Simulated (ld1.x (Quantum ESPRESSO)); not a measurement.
**Logarithmic derivatives: Pa, TM**

Pa, norm-conserving Troullier–Martins (Kleinman–Bylander form), made with ld1.x (Quantum ESPRESSO) 7.5 (PBE, fully relativistic). Core [Xe] 4f14 5d10, reference 5f2 6s2 6p6 6d1 7s1.5 7p0.5. Waves: 6p (bound): rc 1.80 bohr; 6d (bound): rc 3.35 bohr; 5f (bound): rc 1.95 bohr; 6s (bound): rc 2.40 bohr. Local part: the s channel. Core correction: Bessel-smoothed model core inside 1.40 bohr.

Open shells are filled in proportion to 2j + 1 (rel_dist='average').

Occupied shells without a wave of their own: 7p, 7s. They enter only through the test configuration that unscreens the potential, and ld1.x also counts them in the model core charge.

The phase is arctan(r·u′/u) with u = r·R(r), unwrapped; energies in Ry, scanned from -5 to 5 Ry. A pole is an energy at which the radial function vanishes at the test radius. The pseudo phase is shifted by a multiple of π to meet the all-electron one at the reference energy, and phase errors are pseudo minus all-electron; the curves can meet again beyond the range given. Levels narrower than the energy grid can be missing from the lists of poles.

Task: For each channel, where are the poles, and over which energies does the pseudopotential scatter like the atom?

Result:

| channel | radius (bohr) | reference energy (Ry) | poles, all-electron | poles, pseudo | unbroken range about the reference energy with phases within 0.05 rad | phase error 1 Ry above the reference energy (rad) |
| --- | --- | --- | --- | --- | --- | --- |
| s | 3.65 | -3.39 | -3.38, 1.00 | -3.22, 0.49, 3.97 | not even at the reference energy | -3.135 |
| p1/2 | 3.65 | -2.14 | -2.11, 1.78 | -1.95, 1.93 | not even at the reference energy | -3.120 |
| p3/2 | 3.65 | -1.54 | -1.46, 2.36 | -1.29, 2.17 | not even at the reference energy | -3.110 |
| d3/2 | 3.65 | -0.23 | 0.23, 4.03 | 0.40, 3.75 | not even at the reference energy | +0.045 |
| d5/2 | 3.65 | -0.20 | 0.32, 4.19 | 0.49, 3.82 | not even at the reference energy | +0.043 |
| f5/2 | 3.65 | -0.24 | -0.19, 2.53 | -0.04, 2.56 | not even at the reference energy | -3.009 |
| f7/2 | 3.65 | -0.19 | -0.13, 2.57 | 0.02, 2.59 | not even at the reference energy | -2.998 |

A Bessel basis up to 400 Ry misses an occupied level by 0.83 Ry, so cutoffs and ghosts were not judged. The potential misses its own reference levels by up to 2.3 eV, so it is not fit for use. ld1.x takes every shell without a wave as core, so the model core holds the 7p, 7s electrons as well and exchange and correlation see them twice. This cancels in the reference configuration, but the file is broken for other ones, and its errors say nothing about a proper core correction.

Phases in the s channel:

```csv
E (Ry),all-electron,pseudo
-5.00,1.437,-1.702
-4.48,1.427,-1.712
-3.96,1.414,-1.724
-3.44,1.327,-1.749
-2.92,-1.747,-4.881
-2.40,-1.777,-4.912
-1.88,-1.820,-4.952
-1.36,-1.899,-5.025
-0.84,-2.112,-5.231
-0.32,-3.345,-6.774
0.20,-4.454,-7.737
0.72,-4.658,-7.919
1.24,-4.750,-8.065
1.76,-4.822,-8.462
2.28,-4.916,-10.381
2.80,-5.125,-10.810
3.32,-6.262,-10.923
3.84,-7.466,-10.983
4.36,-7.679,-11.030
4.88,-7.760,-11.078
```

Time and hardware: the calculation behind this needed 5.6 s of wall time on one thread (processor not recorded).
